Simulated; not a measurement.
```yaml
crystal:
  periodic: [false, false, false]
  atoms:
    - {symbol: Mn, position_ang: [1.286007, 0.155915, 0.853441]}
    - {symbol: F, position_ang: [0.899506, 0.612570, 2.729005]}
    - {symbol: F, position_ang: [3.057458, 0.376671, 1.382741]}
    - {symbol: O, position_ang: [-0.692391, 0.033299, 0.367398]}
    - {symbol: C, position_ang: [-1.559702, 0.947129, 0.707333]}
    - {symbol: C, position_ang: [-2.857814, 0.320162, 0.849189]}
    - {symbol: C, position_ang: [-1.312079, 2.217897, 1.009901]}
    - {symbol: C, position_ang: [0.080438, 2.829774, 0.886140]}
    - {symbol: C, position_ang: [-0.069199, 4.434035, 0.999035]}
    - {symbol: O, position_ang: [1.034110, 2.405390, 0.389279]}
    - {symbol: H, position_ang: [-3.763517, 1.141543, 0.996314]}
    - {symbol: H, position_ang: [-3.318496, -0.393560, 0.089892]}
    - {symbol: H, position_ang: [-3.032871, -0.458097, 1.812466]}
    - {symbol: H, position_ang: [-2.146186, 3.005273, 1.163735]}
    - {symbol: H, position_ang: [-1.076708, 5.002206, 1.038022]}
    - {symbol: H, position_ang: [0.508068, 4.922598, 0.353790]}
    - {symbol: H, position_ang: [0.553493, 4.601542, 2.035884]}
    - {symbol: O, position_ang: [1.001089, -1.941397, 1.200163]}
    - {symbol: C, position_ang: [0.916078, -2.664048, 0.216086]}
    - {symbol: C, position_ang: [0.280247, -4.098766, 0.490525]}
    - {symbol: C, position_ang: [0.912775, -2.293895, -1.326046]}
    - {symbol: C, position_ang: [1.378879, -1.176186, -1.880239]}
    - {symbol: C, position_ang: [1.279166, -0.888634, -3.216688]}
    - {symbol: O, position_ang: [1.664652, -0.043075, -1.047862]}
    - {symbol: H, position_ang: [-0.800531, -3.908836, 0.837071]}
    - {symbol: H, position_ang: [0.057597, -4.654957, -0.413474]}
    - {symbol: H, position_ang: [0.951481, -4.717567, 1.154670]}
    - {symbol: H, position_ang: [0.534854, -3.045410, -1.897211]}
    - {symbol: H, position_ang: [1.082380, -1.726938, -3.894824]}
    - {symbol: H, position_ang: [2.397780, -0.488763, -3.478873]}
    - {symbol: H, position_ang: [0.619697, 0.242335, -3.549792]}
basis:
  gaussian: {orbitals: aug-cc-pVDZ, fitting: {mean_field: def2-universal-jkfit}}
total_charge: -1
magnetization: {spin_polarized: true, initial_magnetization: 4}
hamiltonian: {xc: {name: PBE0}}
scf: {omitted_lower_state_checks: [starts]}
output: {forces: true}
```

```sh
$ dft run in.yaml --threads 2 --pin off --events-out ev --progress --plain --max-ram 22528MiB --backend cuda --devices 0, --max-vram 18GiB
```

Output, abridged:

```
Functional definition: PBE0
  name "PBE0"
  cite "Adamo & Barone, J. Chem. Phys. 110, 6158 (1999) doi:10.1063/1.478522"
  cite "Perdew, Burke & Ernzerhof, Phys. Rev. Lett. 77, 3865 (1996) doi:10.1103/PhysRevLett.77.3865"
  parent pbe
  parameter a = 0.25
  parameter kappa = 0.804
  parameter beta = 0.06672455060314922
  exchange = (1 - a)*pbe_x(kappa = kappa, mu = beta*pi^2/3) + a*exact_x
  correlation = pbe_c(beta = beta)
these checks for a lower state are left out or cut short: starts
1728 factors; integrals over basis functions are off by at most 3.5e-1 eV
mean field evaluation 1: about -55465.0372 eV, gradient 1.0e2 eV
mean field evaluation 2: about -54911.2131 eV, gradient 4.1e2 eV
mean field evaluation 4: about -55508.3978 eV, gradient 3.2e1 eV
mean field evaluation 8: about -55513.5866 eV, gradient 8.4e-1 eV
mean field evaluation 16: about -55513.5874 eV, gradient 1.2e-2 eV
mean field -55513.58738577 eV, -2040.0867079661 hartree, gradient 5.0e-5 eV, S^2 6.053110; 0 other end points of the search recorded, 0 dependent functions left out
the calculation of the forces begins
reference -55513.58751204 eV, -2040.0867126062 hartree; 77, 73 occupied and 476, 480 virtual orbitals, 1728 factors
Total energy: -55513.58751204 eV, -2040.0867126062 hartree
Atom 0 at     1.286007     0.155915     0.853441 Å, force     0.211748     1.193710     1.765935 eV/Å
Atom 1 at     0.899506     0.612570     2.729005 Å, force    -0.171621    -0.425511    -1.753855 eV/Å
Atom 2 at     3.057458     0.376671     1.382741 Å, force    -0.650311    -0.374963    -0.792133 eV/Å
Atom 3 at    -0.692391     0.033299     0.367398 Å, force     1.265586     0.554595     0.310720 eV/Å
Atom 4 at    -1.559702     0.947129     0.707333 Å, force     0.946774    -3.366316    -0.338826 eV/Å
Atom 5 at    -2.857814     0.320162     0.849189 Å, force    -6.586216    -0.982924     2.301720 eV/Å
Atom 6 at    -1.312079     2.217897     1.009901 Å, force     1.162091     3.961972     0.683379 eV/Å
Atom 7 at     0.080438     2.829774     0.886140 Å, force    -9.002084     4.509389     0.261139 eV/Å
Atom 8 at    -0.069199     4.434035     0.999035 Å, force    -1.031805    -1.870287     6.021276 eV/Å
Atom 9 at     1.034110     2.405390     0.389279 Å, force     5.368022    -2.795017    -1.529057 eV/Å
Atom 10 at    -3.763517     1.141543     0.996314 Å, force     2.140319    -1.787084    -0.201852 eV/Å
Atom 11 at    -3.318496    -0.393560     0.089892 Å, force     1.301975     1.020734    -0.012423 eV/Å
Atom 12 at    -3.032871    -0.458097     1.812466 Å, force     1.128878     2.336659    -1.968201 eV/Å
Atom 13 at    -2.146186     3.005273     1.163735 Å, force     1.385552    -1.702167     0.047486 eV/Å
Atom 14 at    -1.076708     5.002206     1.038022 Å, force     1.267346    -1.475590     0.243772 eV/Å
Atom 15 at     0.508068     4.922598     0.353790 Å, force     2.822493     1.865586    -3.456791 eV/Å
Atom 16 at     0.553493     4.601542     2.035884 Å, force    -1.708601     0.039381    -1.954467 eV/Å
Atom 17 at     1.001089    -1.941397     1.200163 Å, force     1.032423    -0.157031    -0.475851 eV/Å
Atom 18 at     0.916078    -2.664048     0.216086 Å, force    -2.609068    -1.043256    -2.731034 eV/Å
Atom 19 at     0.280247    -4.098766     0.490525 Å, force    -0.201701     1.025431     0.152174 eV/Å
Atom 20 at     0.912775    -2.293895    -1.326046 Å, force     1.395495    -0.648603     5.606601 eV/Å
Atom 21 at     1.378879    -1.176186    -1.880239 Å, force    -0.839522     4.729983     7.251795 eV/Å
Atom 22 at     1.279166    -0.888634    -3.216688 Å, force     1.898715     5.312672    -6.112059 eV/Å
Atom 23 at     1.664652    -0.043075    -1.047862 Å, force     0.075200    -3.286742    -2.490967 eV/Å
Atom 24 at    -0.800531    -3.908836     0.837071 Å, force     1.686880    -0.143312     0.459602 eV/Å
Atom 25 at     0.057597    -4.654957    -0.413474 Å, force     0.560786    -0.267947    -0.665529 eV/Å
Atom 26 at     0.951481    -4.717567     1.154670 Å, force    -0.997026     0.659023    -0.245016 eV/Å
Atom 27 at     0.534854    -3.045410    -1.897211 Å, force    -0.945300    -2.421711    -1.860910 eV/Å
Atom 28 at     1.082380    -1.726938    -3.894824 Å, force    -0.319470     0.122528     0.057103 eV/Å
Atom 29 at     2.397780    -0.488763    -3.478873 Å, force    -2.269678    -0.833461     0.131933 eV/Å
Atom 30 at     0.619697     0.242335    -3.549792 Å, force     1.682119    -3.749741     1.294335 eV/Å
Dipole moment:    -1.013623    -0.679562    -1.256461 e Å
Checks for a lower state left out: starts
```

Hardware: 2 threads of AMD EPYC 7R13 on a shared host and a share (18 GiB) of an NVIDIA H100 80GB HBM3. Wall time 7.5 s, peak host memory 1.3 GiB.

The dipole of an ion depends on the origin.
